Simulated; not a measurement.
CH6CuNSe⁻, that is Cu(NH3)(SeMe) with one electron more. The state is a doublet with charge -1. Geometry PBE-D4/def2-SVP, that of the neutral singlet; atoms count from 1.

```xyz
10

Cu    0.8792   -0.2342   -0.2098
N     1.4455    0.1324   -2.0507
H     1.4485    1.1392   -2.2750
H     0.8422   -0.3234   -2.7524
H     2.4036   -0.2084   -2.2242
Se    0.3160   -0.6879    1.9137
C    -1.5631   -0.0422    1.8864
H    -1.6166    1.0386    1.6562
H    -1.9806   -0.2076    2.8986
H    -2.1746   -0.6064    1.1572
```

The highest occupied level of the charge -1 doublet lies above zero (up to 1.23 eV). Energy differences put its binding near zero (-0.01 eV; vertical, to the charge 0 singlet, at PBE0-D4/def2-TZVPD), which leaves it undecided.

Problem. Estimate the Mulliken populations from the PBE0/def2-TZVPD orbitals of the program.

Solution. 
```
atom  charge (e)  spin (α − β)  d electrons
 Cu1       -1.58          1.21         9.84
  N2        0.10         -0.48            –
  H3        0.33         -0.03            –
  H4        0.34         -0.04            –
  H5        0.26          0.03            –
 Se6       -0.41          0.28            –
  C7       -0.63          0.13            –
  H8        0.20         -0.03            –
  H9        0.18         -0.02            –
 H10        0.20         -0.03            –
```
Mulliken values and Mayer orders depend strongly on the basis. With diffuse functions, as here, like atoms can get unlike values, and bond orders can come out too low or too high.

Problem. Where does the spin sit?

Solution. Summed by element: Cu 1.21, N -0.48, H -0.13, Se 0.28, C 0.13, of 1 unpaired in all. Largest on single atoms: Cu1 1.21, N2 -0.48, Se6 0.28.

Problem. And the Mayer bond orders between bonded heavy atoms (over 0.3)?

Solution. Cu1–Se6 1.69 (2.24 Å); Se6–C7 0.89 (1.99 Å). Values over 0.3 also appear between atoms too far apart for a bond (Cu1–C7 0.32 at 3.22 Å); they arise where an orbital or an unpaired electron spreads over both atoms.
